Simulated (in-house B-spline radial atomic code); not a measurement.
## RPA correlation on LDA VWN5: neutral americium

Configuration [Rn] 5f7 7s2, highest spin, mean-field start LDA VWN5. Computed with a B-spline radial code for spherical atoms: all electrons, scalar-relativistic (spin-free one-electron X2C), finite nucleus, each spin shell either full or empty, empty states to l = 9 with an (l + 1/2)⁻⁴ tail; G0W0 by contour deformation at full frequency.

Without the two-electron picture change, the correlation of inner shells comes somewhat too large for so heavy an element.

The highest G0W0 level has too low a weight to be given.

Command:
```bash
python run_gw.py task.json out
```
Settings (radii: box in bohr, nucleus in fm):
```
Z                        95
electrons                95
configuration            [Rn] 5f7 7s2
hamiltonian              x2c
method                   lda,vwn
lmax                     9
rms_radius               5.9048
spin_polarised           True
box_radius               40
intervals                71
ion_configuration        [Rn] 5f7 7s1
```

Time taken, with all properties: 58 s on 1 thread of Arm Neoverse N1, on a shared host.

Energies (hartree):

| term | value |
| --- | --- |
| mean-field total | -30383.57213 |
| Hartree-Fock functional on these orbitals | -30391.69342 |
| direct second order | -10.379 |
| second-order exchange | 2.5739 |
| SOSEX correction | 2.3601 |

What is the RPA correlation energy, and what remains with SOSEX?

RPA gives -8.864 hartree (-2.54 eV per electron); RPA + SOSEX gives -6.5038, and the second-order doubles -7.8054 hartree (no singles). RPA lacks exchange-type terms and so overcorrelates at short range.

What does it cost to remove one electron (to [Rn] 5f7 7s1) by differences of total energies, each species on its own start (correlation terms add to the Hartree-Fock functional)?

LDA VWN5 6.085 eV, Hartree-Fock functional 4.656 eV, + RPA 6.294 eV, + RPA + SOSEX 5.996 eV, + second order 7.675 eV. Tabulated: 5.974 eV (NIST, measured); the calculation leaves out spin-orbit coupling, Breit and QED terms, and what these don't explain is the method's own error.
